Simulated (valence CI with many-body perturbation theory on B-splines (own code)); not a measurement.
# From CI to CI+MBPT in Rf71+

Computed by valence CI with perturbative core correlation (CI+MBPT): five valence electrons over a frozen Dirac-Fock core [Ar] 3d10, radial functions for each j: 9 s, 9 p, 8 d, 6 f, 3 g, 1 h, with the one-electron correlation potential Σ1 (screened to all orders), the two-electron term Σ2, the three-electron term Σ3, Breit, model QED; selected single and double excitations, second order for the rest (own B-spline code, finite nucleus).

No measured spectrum was set against this ion. As an estimate, large intervals hold to a few tenths of a per cent, small ones and those within an open d or f shell to about a per cent. Among the levels kept, up to 550 cm⁻¹ of a level comes from second order outside the variational space, and about a tenth of that is noise between levels of different J, which matters for small intervals.

Each rung adds one term. CI alone is the Dirac-Coulomb CI over the frozen core; QED comes last and gives the full result, which names the levels. Energies are above (4s^2 4p1/2^2 4p3/2) J=3/2 on the same rung, in eV.

Levels are named by their leading jj configuration (3d3/2^4 stands for four electrons in 3d with j = 3/2), which in mixed levels can hold well under half, so a name can repeat and another be missing. Letters in brackets count levels of one name in rising energy.

| Level | CI alone | + Σ1 | + Σ2 | + Σ3 | + Breit | Full |
| --- | --- | --- | --- | --- | --- | --- |
| (4s^2 4p1/2^2 4d3/2) J=3/2 | 269.05 | 268.62 | 268.29 | 268.31 | 267.96 | 266.58 |
| (4s^2 4p1/2^2 4d5/2) J=5/2 | 401.28 | 401.10 | 400.22 | 400.22 | 397.90 | 396.78 |
| (4s^2 4p1/2 4p3/2^2) J=3/2 | 609.16 | 609.87 | 610.53 | 610.57 | 603.98 | 604.10 |
| (4s^2 4p1/2 4p3/2^2) J=5/2 | 617.41 | 618.12 | 618.69 | 618.70 | 611.93 | 612.03 |
| (4s^2 4p1/2 4p3/2^2) J=1/2 | 628.83 | 629.54 | 629.99 | 629.98 | 623.48 | 623.60 |
| (4s^2 4p1/2^2 4f5/2) J=5/2 | 690.42 | 690.14 | 689.23 | 688.98 | 685.78 | 684.36 |
| (4s^2 4p1/2^2 4f7/2) J=7/2 | 732.10 | 732.02 | 731.15 | 730.87 | 726.41 | 725.11 |
| (4s 4p1/2^2 4p3/2^2) J=5/2 | 798.21 | 798.67 | 799.14 | 799.25 | 796.73 | 792.28 |
| (4s 4p1/2^2 4p3/2^2) J=1/2 | 823.39 | 823.84 | 823.88 | 823.92 | 821.54 | 817.19 |
| (4s 4p1/2^2 4p3/2^2) J=3/2 | 825.55 | 825.99 | 825.75 | 825.80 | 823.07 | 818.89 |
| (4s^2 4p1/2 4p3/2 4d3/2) J=5/2 [a] | 876.27 | 876.55 | 876.92 | 877.00 | 869.80 | 868.53 |
| (4s^2 4p1/2 4p3/2 4d3/2) J=3/2 [a] | 877.93 | 878.21 | 878.46 | 878.53 | 871.51 | 870.20 |
| (4s^2 4p1/2 4p3/2 4d3/2) J=1/2 [a] | 877.71 | 877.98 | 878.31 | 878.39 | 871.49 | 870.21 |
| (4s^2 4p1/2 4p3/2 4d3/2) J=7/2 | 885.54 | 885.82 | 886.14 | 886.18 | 878.75 | 877.49 |
| (4s^2 4p1/2 4p3/2 4d3/2) J=5/2 [b] | 910.67 | 910.96 | 910.17 | 910.16 | 903.04 | 901.74 |
| (4s^2 4p1/2 4p3/2 4d3/2) J=3/2 [b] | 915.05 | 915.35 | 914.12 | 914.10 | 907.39 | 905.85 |
| (4s^2 4p1/2 4p3/2 4d3/2) J=1/2 [b] | 915.84 | 916.13 | 915.11 | 915.10 | 908.33 | 906.92 |
| (4s^2 4p1/2 4p3/2 4d5/2) J=7/2 [a] | 994.95 | 995.48 | 995.81 | 995.90 | 986.99 | 985.98 |
| (4s^2 4p1/2 4p3/2 4d5/2) J=9/2 | 1005.01 | 1005.55 | 1005.82 | 1005.86 | 996.57 | 995.57 |

Question: How does the ionisation energy move along the ladder, and which term matters most?

Answer: CI alone 5397.6, + Σ1 5399.4, + Σ2 5400.1, + Σ3 5399.6, + Breit 5394.3, + QED 5393.2 eV. The largest step is Breit, -5.4 eV. NIST lists 5390 ± 60 eV (theoretical).

Time and hardware: the calculation behind this needed 4.1 min on one thread of Arm Neoverse V1. The host was shared with other jobs, which can slow a run.
